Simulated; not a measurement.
Species: Rn2+. Configuration: [Hg] 6p4. All-electron calculation, scalar-relativistic Kohn-Sham, LDA (Slater exchange, VWN5 correlation), spin-polarised, spherical densities, point nucleus; open shells are filled with parallel spins first (spin-orbit coupling, left out, can overturn this in heavy ions); hard spherical wall at 4 bohr. Program: a radial shooting solver on a logarithmic mesh with Libxc functionals.

Unscreened Slater integrals over Kohn-Sham orbitals (hartree). They are taken over the spin-up orbitals. Empty in this configuration: 6d.

F0(6p,6p): 0.43411
F2(6p,6p): 0.24620
F0(6p,6s): 0.46277
G1(6p,6s): 0.30046
F0(6p,5d): 0.51870
F2(6p,5d): 0.17841
G1(6p,5d): 0.062738
G3(6p,5d): 0.056767
F0(6p,6d): 0.39950
F2(6p,6d): 0.21758
G1(6p,6d): 0.24062
G3(6p,6d): 0.16039
F0(6s,6s): 0.50396
F0(6s,5d): 0.59083
G2(6s,5d): 0.11490
F0(6s,6d): 0.41745
G2(6s,6d): 0.13557
F0(5d,5d): 0.83536
F2(5d,5d): 0.44030
F4(5d,5d): 0.29684
F0(5d,6d): 0.45842
F2(5d,6d): 0.13307
F4(5d,6d): 0.064448
G0(5d,6d): 0.031317
G2(5d,6d): 0.041271
G4(5d,6d): 0.034986
F0(6d,6d): 0.37709
F2(6d,6d): 0.21822
F4(6d,6d): 0.15622

Derived for the open shells (J is the average intra-shell exchange parameter used in DFT+U). 6p: J = F2/5 = 0.04924 hartree.

The calculation behind this took 0.58 s on one thread (processor not recorded).
